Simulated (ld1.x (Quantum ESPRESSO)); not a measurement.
## Plane-wave convergence, TM potential for Po (Z = 84)

- Element: Po (Z = 84)
- Generator: ld1.x (Quantum ESPRESSO) 7.5
- Type: norm-conserving Troullier–Martins (Kleinman–Bylander form)
- Functional: LDA (PZ)
- Relativity: fully relativistic
- Frozen core: [Xe] 4f14 5d10
- Valence charge: 6
- Reference configuration: 6s2 6p3 (charge +1)
- Partial waves: 6s (bound): rc 1.85 bohr; 6p (bound): rc 2.30 bohr
- Local potential: the p channel
- Core correction: none

Open shells are filled in proportion to 2j + 1 (rel_dist='average').

The pseudo-atom Hamiltonian at the reference potential is diagonalised in spherical Bessel functions j_l(qr) that vanish at 20 bohr, with q² up to the cutoff. All-electron valence levels (Ry): 6s -1.8523, 6p1/2 -1.1259, 6p3/2 -0.9155.

Task: How do the lowest levels (Ry) of each channel move with the cutoff, and are there ghosts?

Result:

```
cutoff (Ry)     s #1     s #2  p1/2 #1  p3/2 #1  p3/2 #2     d #1     f #1    f #2  Σ f·Δε (mRy)
          8  -1.7883  -0.3731  -0.9548  -0.9548  -0.2158  -0.3489  -0.0592  0.0288         188.5
         10  -1.8222  -0.3794  -0.9644  -0.9644  -0.2174  -0.3494  -0.0592  0.0288          91.9
         15  -1.8361  -0.3824  -0.9739  -0.9739  -0.2192  -0.3517  -0.0593  0.0288          35.6
         18  -1.8375  -0.3826  -0.9741  -0.9741  -0.2193  -0.3525  -0.0593  0.0288          32.5
         21  -1.8410  -0.3830  -0.9741  -0.9741  -0.2193  -0.3527  -0.0593  0.0287          25.3
         30  -1.8499  -0.3844  -0.9749  -0.9749  -0.2194  -0.3527  -0.0593  0.0287           5.2
         35  -1.8516  -0.3846  -0.9749  -0.9749  -0.2194  -0.3527  -0.0593  0.0287           1.6
         40  -1.8518  -0.3846  -0.9749  -0.9749  -0.2194  -0.3528  -0.0593  0.0287           1.3
         45  -1.8518  -0.3846  -0.9750  -0.9750  -0.2194  -0.3528  -0.0593  0.0287           1.2
         55  -1.8522  -0.3847  -0.9750  -0.9750  -0.2194  -0.3528  -0.0593  0.0287           0.4
         60  -1.8523  -0.3847  -0.9750  -0.9750  -0.2194  -0.3528  -0.0593  0.0287           0.2
        400  -1.8524  -0.3847  -0.9750  -0.9750  -0.2194  -0.3528  -0.0593  0.0287           0.0
```

Result: ghost state, extra bound levels that the all-electron valence spectrum of the same l lacks: d at -4.8 eV (a true bound ghost makes a file unfit for plane-wave use); 10 mRy is reached at 30 Ry and 1 mRy at 50 Ry.

Note: ghost state, extra bound levels that the all-electron valence spectrum of the same l lacks: d at -4.8 eV. A true bound ghost makes a file unfit for plane-wave use. The potential misses its own reference levels by up to 2.1 eV, so it is not fit for use. Its largest configuration-test error is -387 meV.

Run time: the calculation behind this took 2 s of wall time on one thread (processor not recorded).
